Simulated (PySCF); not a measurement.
## Input and output

Er(CH3)3 (singlet in the valence; each metal's 4f electrons, 11 of them, lie in its core potential, out of spins and levels). PySCF 2.14.0, RKS BP86, Er lcecp-1-SVP with ECP57, C def2-SVP, H def2-SVP; non-relativistic Hamiltonian with scalar-relativistic core potentials where named; density fitting; no spin-orbit coupling. Purpose: all atoms moved at random, sigma 0.03 A.

```python
mol = gto.M(atom='''
Er     0.00560    -0.02004    -0.84359
C      2.15652    -0.03111    -0.01377
H      2.99633     0.35126    -0.73653
H      2.22125     0.69973     0.91516
H      2.50336    -1.02875     0.39498
C     -1.06772     1.84065     0.07474
H     -1.80470     2.39578    -0.65194
H     -1.71710     1.61091     0.86487
H     -0.38493     2.64802     0.35211
C     -1.04363    -1.84590     0.07298
H     -1.23690    -2.71435    -0.67899
H     -0.49665    -2.26917     0.90626
H     -2.13143    -1.63703     0.40503''',
    basis={'Er': 'lcecp-1-SVP', 'C': 'def2-SVP', 'H': 'def2-SVP'},
    ecp={'Er': 'lcecp-1-SVP'},
    charge=0, spin=0)
mf = dft.RKS(mol, xc='B88,P86')
mf.grids.atom_grid = (50, 194)  # f atoms: unpruned, at least (60, 302)
mf = mf.density_fit()  # fitting sets: Er AutoAux, C def2-universal-JKFIT, H def2-universal-JKFIT
mf.conv_tol = 1e-08; mf.max_cycle = 55
mf.kernel(dm0)  # dm0: converged density of the relaxed state
mf.nuc_grad_method().kernel()
```

Run from Python with OMP_NUM_THREADS=2; the lines above give its settings. Where DIIS fails, smearing, a level shift and second-order steps follow.
It took 6.9 s on 2 threads of Arm Neoverse V1, with other jobs on the host, from an already converged density.

Question: Where do the frontier levels lie, over both spins?

Answer: HOMO -5.17 eV, LUMO -2.23 eV. The 4f levels lie in the core potential and are missing.

Question: What are the Mulliken charges and spins?

Answer: 
```json
{"atom": "Er1", "charge (e)": "0.857", "spin (e)": "0.000"}
{"atom": "C2", "charge (e)": "-0.475", "spin (e)": "0.000"}
{"atom": "H3", "charge (e)": "0.052", "spin (e)": "0.000"}
{"atom": "H4", "charge (e)": "0.071", "spin (e)": "0.000"}
{"atom": "H5", "charge (e)": "0.067", "spin (e)": "0.000"}
{"atom": "C6", "charge (e)": "-0.426", "spin (e)": "0.000"}
{"atom": "H7", "charge (e)": "0.031", "spin (e)": "0.000"}
{"atom": "H8", "charge (e)": "0.050", "spin (e)": "0.000"}
{"atom": "H9", "charge (e)": "0.053", "spin (e)": "0.000"}
{"atom": "C10", "charge (e)": "-0.452", "spin (e)": "0.000"}
{"atom": "H11", "charge (e)": "0.044", "spin (e)": "0.000"}
{"atom": "H12", "charge (e)": "0.068", "spin (e)": "0.000"}
{"atom": "H13", "charge (e)": "0.060", "spin (e)": "0.000"}
```
The spin of the 4f electrons in the core isn't counted.

Question: What forces act on the atoms (eV/Å)?

Answer: 
```
Er  -0.16  0.27 -0.38
C    1.52  1.05  0.83
H   -0.97 -0.50  0.85
H   -0.11 -0.94 -1.28
H   -0.10  0.39 -0.26
C   -0.14  1.04 -3.07
H    0.88 -0.77  0.51
H   -1.24 -0.57  2.14
H    0.49  0.40  0.48
C   -2.17 -0.70 -1.35
H    0.50  0.78  0.68
H    0.42 -0.47  0.86
H    1.09  0.01 -0.02
```
Forces carry noise of the integration grid, about 0.01 to 0.03 eV/Å.

Question: How does its energy compare with the relaxed singlet of charge +0 in vacuum?

Answer: It lies 0.372 eV higher.

An lcecp potential fixes the number of 4f electrons, so in runs with it no electron can move into or out of that shell.
